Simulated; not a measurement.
Reactions of BFH5NOSi, SMILES `NB(O)[SiH2]F`.

Program: an electronic-structure code. Geometries: PBE0-D4/def2-TZVP. ΔE: electronic, gas phase. CCSD(T)/CBS is the MP2 limit (def2-TZVPP, def2-QZVPP) plus CCSD(T) − MP2 in def2-TZVPP, frozen cores. This one scheme is used for every species. Each species was taken in one conformer, which may not be the lowest.

(1) Order these by ΔE at CCSD(T)/CBS, lowest first. (Best estimate.)
A. `NB(O)[SiH2]F` + `CC` → `CCB(N)O` + `F[SiH3]`
B. `NB(O)[SiH2]F` + `[SiH3]P` → `F[SiH2]P[SiH3]` + `NBO`
C. `NB(O)[SiH2]F` + `S[SiH2]Cl` → `F[SiH2]S[SiH2]Cl` + `NBO`
D. `NB(O)[SiH2]F` + HCl → `F[SiH2]Cl` + `NBO`
E. `NB(O)[SiH2]F` + `B[SiH2]O` → `B[SiH2]O[SiH2]F` + `NBO`

Largest T1 diagnostic: 0.013, for `[SiH3]P`.

## Answers

(1) E (-1.65 eV), D (-1.34 eV), C (-1.00 eV), B (-0.54 eV), A (-0.12 eV).

Wall-clock times of runs on species here: PBE0-D4/def2-TZVP vibrational analysis (10 runs), 1.5 s to 3.6 min each. They ran on 2 to 4 threads of various AMD EPYC and Arm Neoverse processors (where recorded). Some shared hosts; development build.
